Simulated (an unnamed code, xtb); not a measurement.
System: IrO2, net charge 0, doublet state. The spin state was set by rule; other spins were not relaxed. SMILES: [O]=[Ir]=[O]

Atoms: Ir1, O2, O3. Bonds: Ir1-O2, Ir1-O3.

Optimised bond lengths (Å) and angles (degrees) at several levels: GFN-FF with xtb; GFN1-xTB with xtb; HF/def2-TZVP with the unnamed code; SVWN5/def2-TZVP with the unnamed code; r2SCAN/def2-TZVP with the unnamed code; B3LYP-D3(BJ)/def2-TZVP with the unnamed code; PBE0/def2-TZVP with the unnamed code. The HF and DFT runs are unrestricted. The HF solution is heavily spin-contaminated (⟨S²⟩ = 2.48, against 0.75 for a pure doublet), so its geometry is not that of a clean doublet; the four DFT solutions have ⟨S²⟩ = 0.75.

| coordinate | GFN-FF | GFN1-xTB | HF/def2-TZVP | SVWN5/def2-TZVP | r2SCAN/def2-TZVP | B3LYP-D3(BJ)/def2-TZVP | PBE0/def2-TZVP |
|---|---|---|---|---|---|---|---|
| Ir1-O2 | 1.755 | 1.587 | 1.869 | 1.691 | 1.689 | 1.698 | 1.684 |
| O2-Ir1-O3 | 180.0 | 180.0 | 180.0 | 161.8 | 149.6 | 172.5 | 167.2 |
